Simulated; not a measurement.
Reaction (cleavage of the Al–Si bond): `[F][Al]([F])[SiH3]` + `N=C=O` → `O=C=[N][Al]([F])[F]` + SiH₄

Isolated molecules relaxed with PBE0-D4/def2-TZVP; ΔE leaves out vibrations. CBS: MP2 limit from def2 TZ/QZ plus the TZ coupled-cluster correction, frozen cores. This one scheme is used for every species. Functionals use def2-TZVPP. One conformer a species, not always the lowest.

`[F][Al]([F])[SiH3]`:

Z-matrix (Å, degrees):
```
Si
Al 1 2.431
H 1 1.488 2 109.6
H 1 1.486 2 111.0 3 -120.5
H 1 1.488 2 109.7 3 118.9
F 2 1.644 1 120.8 3 -59.9
F 2 1.643 1 122.2 3 120.1
```

`N=C=O`:

```xyz
4

N     0.361   -0.396   -0.547
C    -0.314   -0.011    0.378
O    -1.005    0.226    1.280
H     0.959    0.181   -1.111
```

`O=C=[N][Al]([F])[F]`:

Cartesian coordinates in Å:
```
O 0.340 -1.951 -2.133
C 0.207 -1.174 -1.279
N 0.072 -0.375 -0.400
Al -0.139 0.795 0.868
F 1.154 1.438 1.625
F -1.634 1.267 1.319
```

SiH₄:

Z-matrix (Å, degrees):
```
Si
H 1 1.485
H 1 1.485 2 109.5
H 1 1.485 2 109.5 3 -120.0
H 1 1.485 2 109.5 3 120.0
```

| level | ΔE (kJ/mol) | difference from CCSD(T)/CBS |
| --- | --- | --- |
| revPBE-D4 | -103.4 | 21.7 |
| r2SCANh-D4 | -123.9 | 1.2 |
| r2SCAN0-D4 | -126.9 | -1.8 |
| BHLYP-D4 | -136.2 | -11.1 |
| revPBE | -97.9 | 27.2 |
| r2SCAN | -121.5 | 3.6 |
| BHLYP | -136.6 | -11.5 |
| RPA@PBE/def2-TZVPP | -124.7 | 0.4 |
| HF/def2-SVP | -160.6 | -35.5 |
| CCSD(T)/def2-TZVPP | -127.9 | -2.8 |
| CCSD(T)/CBS | -125.1 | 0 |

Largest T1 diagnostic among the species: 0.018.

From PBE to PBE0 (25 % exact exchange), in def2-TZVPP and without D4, ΔE moves by −11.8 kJ/mol. At CCSD(T), def2-SVP lies −10.7 kJ/mol from the extrapolated value and def2-TZVPP −2.8 kJ/mol.

CCSD(T)/CBS has its own doubt, a few kJ/mol and more with outer-core shells, so smaller differences from it don't rank the levels.

Wall times of runs on species here (4 to 7 atoms): CCSD(T)/def2-SVP single point (4 runs), 0.15 to 5.5 s each; PBE0-D4/def2-TZVPP single point (4 runs), 0.45 to 3.4 s each; r2SCAN0-D4/def2-TZVPP single point (4 runs), 1.1 to 5.5 s each; PBE0-D4/def2-TZVP vibrational analysis (4 runs), 9 s to 2.5 min each. They ran on 2 threads (processor not recorded). The program was a development build.
